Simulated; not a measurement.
The multiplicity was assumed; other spin states weren't computed. def2 core potentials replace the inner electrons of In. The geometry has D3h symmetry (within 0.05 Å) and had no frequency check at the DFT level, so a distortion to lower symmetry isn't ruled out.

Species: In3P3 cluster started as a six-membered ring (charge 0, multiplicity 1).

Level of theory: PBE0-D3(BJ)/def2-SVP. No frequencies were computed at this level.

Input:
```yaml
crystal:
  periodic: [false, false, false]
  atoms:
    - { symbol: In, position_ang: [1.863886, -0.000832, -0.0001] }
    - { symbol: P, position_ang: [1.444613, 2.499818, -0.000976] }
    - { symbol: In, position_ang: [-0.931262, 1.614621, 0.000012] }
    - { symbol: P, position_ang: [-2.887176, 0.00121, 0.00131] }
    - { symbol: In, position_ang: [-0.932595, -1.613799, 0.000153] }
    - { symbol: P, position_ang: [1.442535, -2.500917, -0.0004] }
basis:
  gaussian: { orbitals: def2-svp }
hamiltonian:
  xc: pbe0
  dispersion: d3bj
relax:
  max_steps: 150
  f_tol: 0.02
scf:
  lower_state_search: light
```

Output:

```
Functional definition: PBE0
1614 factors; integrals over basis functions are off by at most 2.5e-4 eV
mean field evaluation 1: about -43366.3254 eV, gradient 3.0e1 eV
mean field evaluation 2: about -43350.5463 eV, gradient 6.2e1 eV
mean field evaluation 4: about -43369.6272 eV, gradient 6.7e0 eV
mean field evaluation 8: about -43369.8208 eV, gradient 4.8e-1 eV
mean field evaluation 16: about -43369.8219 eV, gradient 2.2e-4 eV
mean field -43369.82188107 eV, -1593.8115570080 hartree, gradient 4.9e-5 eV, S^2 0.000000; 2 other end points of the search recorded, 0 dependent functions left out
reference -43369.82191379 eV, -1593.8115582106 hartree; 54, 54 occupied and 78, 78 virtual orbitals, 1614 factors
relax step   1: F+E_penalty+E_count = -43370.16403331 eV  Δ(F+E_penalty+E_count) = +0.000e0 eV  max|allowed force component| = 1.381e0 eV/Å  Δτ_max = 0.0000 Å  (50 SCF iters, accepted)
these checks for a lower state are left out or cut short: starts, cluster_reference, orbital_swaps, neighbouring_geometries, increment
1614 factors; integrals over basis functions are off by at most 2.0e-4 eV
mean field -43369.77130436 eV, -1593.8096983484 hartree, gradient 3.2e-5 eV, S^2 0.000000; 0 other end points of the search recorded, 0 dependent functions left out
reference -43369.77133684 eV, -1593.8096995422 hartree; 54, 54 occupied and 78, 78 virtual orbitals, 1614 factors
relax step   2: F+E_penalty+E_count = -43370.14114536 eV  Δ(F+E_penalty+E_count) = +2.289e-2 eV  max|allowed force component| = 1.523e0 eV/Å  Δτ_max = 0.1931 Å  (30 SCF iters, rejected (line search))
these checks for a lower state are left out or cut short: starts, cluster_reference, orbital_swaps, neighbouring_geometries, increment
1614 factors; integrals over basis functions are off by at most 2.4e-4 eV
mean field evaluation 32: about -43370.0400 eV, gradient 9.6e0 eV
mean field -43370.12202380 eV, -1593.8225870502 hartree, gradient 1.1e-5 eV, S^2 0.000000; 0 other end points of the search recorded, 0 dependent functions left out
reference -43370.12205642 eV, -1593.8225882489 hartree; 54, 54 occupied and 78, 78 virtual orbitals, 1614 factors
relax step   3: F+E_penalty+E_count = -43370.47655405 eV  Δ(F+E_penalty+E_count) = -3.125e-1 eV  max|allowed force component| = 3.750e-1 eV/Å  Δτ_max = 0.0966 Å  (31 SCF iters, accepted)
these checks for a lower state are left out or cut short: starts, cluster_reference, orbital_swaps, neighbouring_geometries, increment
1614 factors; integrals over basis functions are off by at most 2.4e-4 eV
mean field -43370.13420101 eV, -1593.8230345545 hartree, gradient 3.4e-5 eV, S^2 0.000000; 0 other end points of the search recorded, 0 dependent functions left out
reference -43370.13423364 eV, -1593.8230357535 hartree; 54, 54 occupied and 78, 78 virtual orbitals, 1614 factors
relax step   4: F+E_penalty+E_count = -43370.49182932 eV  Δ(F+E_penalty+E_count) = -1.528e-2 eV  max|allowed force component| = 5.856e-2 eV/Å  Δτ_max = 0.0321 Å  (26 SCF iters, accepted)
these checks for a lower state are left out or cut short: starts, cluster_reference, orbital_swaps, neighbouring_geometries, increment
1614 factors; integrals over basis functions are off by at most 2.4e-4 eV
mean field -43370.13520807 eV, -1593.8230715630 hartree, gradient 1.6e-5 eV, S^2 0.000000; 0 other end points of the search recorded, 0 dependent functions left out
reference -43370.13524069 eV, -1593.8230727618 hartree; 54, 54 occupied and 78, 78 virtual orbitals, 1614 factors
relax step   5: F+E_penalty+E_count = -43370.49265554 eV  Δ(F+E_penalty+E_count) = -8.262e-4 eV  max|allowed force component| = 8.866e-3 eV/Å  Δτ_max = 0.0050 Å  (30 SCF iters, accepted)
1614 factors; integrals over basis functions are off by at most 2.4e-4 eV
mean field evaluation 64: about -43370.1352 eV, gradient 3.6e-5 eV
mean field -43370.13520807 eV, -1593.8230715630 hartree, gradient 1.6e-5 eV, S^2 0.000000; 1 other end points of the search recorded, 0 dependent functions left out
reference -43370.13524069 eV, -1593.8230727618 hartree; 54, 54 occupied and 78, 78 virtual orbitals, 1614 factors
Total energy: -43370.49268816 eV, -1593.8362087141 hartree
Atom 0 at     1.796934    -0.000731    -0.000255 Å, force    -0.008866     0.000010    -0.000097 eV/Å
Atom 1 at     1.382251     2.391849    -0.000858 Å, force    -0.001025    -0.001782     0.000045 eV/Å
Atom 2 at    -0.897822     1.556582     0.000043 Å, force     0.004435    -0.007676     0.000027 eV/Å
Atom 3 at    -2.762505     0.001167     0.001183 Å, force     0.002046    -0.000009    -0.000058 eV/Å
Atom 4 at    -0.899117    -1.555802     0.000218 Å, force     0.004431     0.007685     0.000057 eV/Å
Atom 5 at     1.380260    -2.392964    -0.000332 Å, force    -0.001020     0.001772     0.000025 eV/Å
Dipole moment:    -0.000005    -0.000001     0.000002 e Å
```

Cost: about 90 core-seconds (a rough figure).
